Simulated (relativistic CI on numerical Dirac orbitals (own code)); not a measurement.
Ds43+: sensitivity of the levels to the model

Base calculation: Dirac-Coulomb-Breit CI, separate exchange-only KLI orbitals for each configuration, model QED, unscaled Slater integrals.

Configurations in the expansion (outside the closed core [Kr] 4d10): 4f¹⁴5s²5p⁵, 4f¹⁴5s5p⁶, 4f¹⁴5s²5p⁴5d, 4f¹⁴5s²5p⁴5f, 4f¹⁴5s5p⁵5d, 4f¹⁴5s²5p⁴5g, 4f¹⁴5s5p⁵5f, 4f¹⁴5s²5p³5d5f, 4f¹⁴5s5p⁵5g, 4f¹⁴5s²5p⁴6s, 4f¹³5s²5p⁶, 4f¹⁴5p⁶5d, 4f¹⁴5s5p⁴5d². Double excitations out of closed p, d and f shells are left out; levels of such configurations are missing from the list, as are those of other unlisted configurations, and high levels can miss mixing partners.

The lowest level and the first level of each name with at least 55 % of one term (blank where a level has no safe partner in the second run):

```csv
Level,Base (eV),Shift (eV)
4f¹⁴5s²5p⁵ ²P°3/2,0.000,0.000
4f¹⁴5s²5p⁴5d ²D3/2,167.634,-0.191
4f¹⁴5s²5p⁴5d ⁴F9/2,195.496,-0.188
4f¹⁴5s²5p⁴5d ²P1/2,199.414,-0.188
4f¹⁴5s²5p⁵ ²P°1/2,231.152,-0.038
4f¹⁴5s5p⁶ ²S1/2,343.233,-0.124
4f¹⁴5s²5p⁴5d ⁴D1/2,382.366,-0.182
4f¹⁴5s²5p⁴5d ²G7/2,390.545,-0.184
4f¹⁴5s²5p⁴5f ⁴D°1/2,406.096,-0.345
4f¹⁴5s²5p⁴5f ⁴G°11/2,415.316,-0.346
4f¹⁴5s²5p⁴5f ²F°7/2,422.701,-0.342
4f¹⁴5s²5p⁴5d ²G9/2,428.454,-0.183
4f¹⁴5s5p⁵5d ⁴P°1/2,497.999,-0.304
4f¹⁴5s²5p⁴6s ⁴P5/2,498.786,-0.555
4f¹⁴5s²5p⁴6s ²P3/2,501.591,-0.542
4f¹⁴5s²5p⁴6s ²S1/2,508.106,-0.558
4f¹⁴5s5p⁵5d ²P°1/2,517.885,-0.314
4f¹⁴5s5p⁵5d ²F°5/2,519.031,-0.314
4f¹⁴5s5p⁵5d ⁴F°9/2,538.182,-0.292
4f¹⁴5s5p⁵5d ⁴D°7/2,546.028,-0.296
4f¹⁴5s5p⁵5d ²F°7/2,556.177,-0.300
```

At this charge energies of transitions that change n are usually good to better than 1 %, and those within a shell (Δn = 0) to a few per cent.

Q: One thing was changed in a second run, which moved the levels as shown. Which?
A. configuration mixing switched off
B. Breit term removed
C. QED terms removed
D. P86 correlation estimate
E. one mean potential for all configurations

A: E. One mean potential for all configurations. One potential for all configurations removes the relaxation of the orbitals, which moves whole configurations and changes the integrals a little.

LS names give the leading component of a level, which can be under half, so a name can repeat, a term be missing and a line seem to break the LS rules.

Time and hardware: of two timed runs behind this, the shorter needed 0.95 s of wall time and the longer 1.9 s, on one thread of Arm Neoverse N1. The hosts were shared, so the times are rough.
